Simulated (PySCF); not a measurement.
**Rn (radon, neutral): BHandHLYP calculation**

Configuration: [Xe] 4f14 5d10 6s2 6p5 7s1, high-spin 3P determinant (an excited configuration). All numbers are calculated (PySCF 2.14, a scalar-relativistic core potential, in aug-cc-pwCVTZ-PP with ECP60MDF (8s7p6d4f1g, 96 functions)).

```json
{
 "Total energy": "-288.3133 hartree",
 "One-electron energy": "-496.2696 hartree",
 "Hartree (Coulomb) energy": "228.3662 hartree",
 "Exchange-correlation energy": "-20.4098 hartree",
 "⟨S²⟩": "2.0030",
 "⟨L²⟩": "2.075",
 "Sum of ⟨r⟩": "38.51 bohr",
 "Sum of ⟨r²⟩": "87.89 bohr²",
 "Traceless quadrupole moment −½Σ⟨3z² − r²⟩ along its main axis": "0.333 e·bohr²"
}
```

```
shell  electrons  mean orbital energy (eV)  spread (eV)  rms radius, mean of both spins (bohr)
 5s α          1                   -217.13            0                                  0.827
 5s β          1                   -216.90            0                                  0.827
 5p α          3                   -144.05        0.597                                  0.931
 5p β          3                   -143.87        0.250                                  0.931
 5d α          5                   -55.772        0.705                                   1.15
 5d β          5                   -55.570        0.392                                   1.15
 6s α          1                   -29.780            0                                   1.97
 6s β          1                   -28.281            0                                   1.97
 6p α          3                   -13.335        1.177                                   2.53
 6p β          2                   -12.518            0                                   2.53
 7s α          1                    -2.714            0                                   5.31
```

Energies and moments cover only the electrons outside the core potential. Spin-orbit coupling, absent here, splits the open shell strongly. The outer electron is Rydberg-like, and this basis confines it to a smaller radius and binds it less than a complete one would.
